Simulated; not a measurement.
A set of 12 reactions (ligand exchange), with CCSD(T)/CBS values in kJ/mol:

```tsv
reaction	ΔE
`OBOCF` + `N#CO` → `N#COBO` + `OCF`	3.4
`C[CH]([AlH2])CN` + `NCS` → `NC[S][AlH2]` + `CCCN`	-142.3
`FC1(F)C[SiH]1[SiH3]` + `[OH][Sn][Cl]` → `[SiH3][O][Sn][Cl]` + `FC1(F)C[SiH2]1`	-99.7
`[AlH2][O]C[SiH3]` + `F[SiH2]P` → `F[SiH2]P[SiH3]` + `C[O][AlH2]`	-45.7
`[SiH3][O][Sn][O][SiH3]` + `CC(C)=N` → `CC(C)=N[SiH3]` + `[OH][Sn][O][SiH3]`	78.2
`OC[SiH2]O` + `CN[SiH3]` → `CN([SiH3])[SiH2]O` + CH₃OH	-91.1
`N=C[S][SnH3]` + `NCF` → `FC[NH][SnH3]` + `N=CS`	64.8
`CO[SiH2]F` + `C[SeH]` → `CO[SiH2][Se]C` + H–F	80.4
`C=C[CH2][Al]([F])[F]` + `BS` → `B[S][Al]([F])[F]` + `C=CC`	-107.5
`C[CH2][Al]([OH])[Cl]` + HCl → `[OH][Al]([Cl])[Cl]` + `CC`	-162.3
`O=CSB[SiH3]` + `CC=N` → `C/C=N\[SiH3]` + `BSC=O`	-46.6
`CO[SiH2]F` + `S[SiH2]Cl` → `F[SiH2]S[SiH2]Cl` + CH₃OH	43.3
```

Calculated with an electronic-structure code (gas phase, PBE0-D4/def2-TZVP geometries, no zero-point term in ΔE). CCSD(T)/CBS adds triple-zeta CCSD(T) − MP2 to the extrapolated MP2 energy (def2 sets, frozen cores). This one scheme is used for every species. Functionals use def2-TZVPP. B3LYP here is the variant with VWN-RPA as its local correlation; programs differ in this. Elements past krypton have def2 core potentials. For Se, Sn outer-core shells are correlated without core-valence functions, which leaves a few kJ/mol of doubt a bond. Scalar relativity is left out up to krypton. One conformer a species, not always the lowest. Close contacts that the SMILES don't draw, and that count in the energies: H···Al 1.92 Å in `B[S][Al]([F])[F]`.

Q: Give the mean, mean absolute and largest difference (level minus CCSD(T)/CBS, kJ/mol) for: PBE-D4, PBE0-D4, B3LYP-D4, ωB97X-V, B2PLYP, r2SCAN, B3LYP, HF/def2-TZVPP, SCS-MP2/def2-TZVPP, CCSD/def2-TZVPP, MP2/def2-QZVPP, SCS-MP2/def2-QZVPP, HF/CBS(def2), MP2/CBS(def2). (Estimate.)

A: Computed: 
| level | mean | mean absolute | largest |
| --- | --- | --- | --- |
| PBE-D4 | 3.0 | 9.8 | 27.7 |
| PBE0-D4 | 1.5 | 6.6 | 17.6 |
| B3LYP-D4 | 1.7 | 2.9 | 10.2 |
| ωB97X-V | 1.9 | 3.3 | 8.9 |
| B2PLYP | 1.5 | 4.6 | 15.3 |
| r2SCAN | 1.3 | 4.6 | 10.1 |
| B3LYP | 3.6 | 6.2 | 21.3 |
| HF/def2-TZVPP | 0.2 | 13.8 | 37.2 |
| SCS-MP2/def2-TZVPP | -0.7 | 5.0 | -12.5 |
| CCSD/def2-TZVPP | 1.8 | 3.7 | 11.2 |
| MP2/def2-QZVPP | -2.8 | 2.9 | -9.4 |
| SCS-MP2/def2-QZVPP | -1.5 | 4.3 | -12.7 |
| HF/CBS(def2) | 0.3 | 14.5 | 40.1 |
| MP2/CBS(def2) | -3.5 | 3.9 | -9.6 |

The largest T1 diagnostic in the set is 0.018, for `BSC=O` (customary mark 0.02).

CCSD(T)/CBS is a level of theory with its own doubt, and the functionals carry their triple-zeta basis error, so these figures describe this set and don't rank the functionals.

Wall-clock times of runs on species here (2 to 15 atoms): PBE-D4/def2-TZVPP single point (46 runs), 0.2 to 7 s each on 2 to 4 threads, plus one NVIDIA H100 GPU for 4 of the runs; wB97X-V/def2-TZVPP single point (46 runs), 0.4 to 17 s each on 2 to 4 threads, plus one NVIDIA H100 GPU for 4 of the runs; CCSD(T)/def2-QZVPP single point (8 runs), 0.75 s to 4.8 min each on 2 to 4 threads, plus one NVIDIA H100 GPU for 2 of the runs; PBE0-D4/def2-TZVP vibrational analysis (36 runs), 1.2 s to 4.8 min each on 2 to 4 threads, plus one NVIDIA H100 GPU for one of the runs. They ran on various AMD EPYC, Arm Neoverse and Intel Xeon processors (where recorded). Some hosts and some GPUs were shared, so the times are rough. The program was a development build.
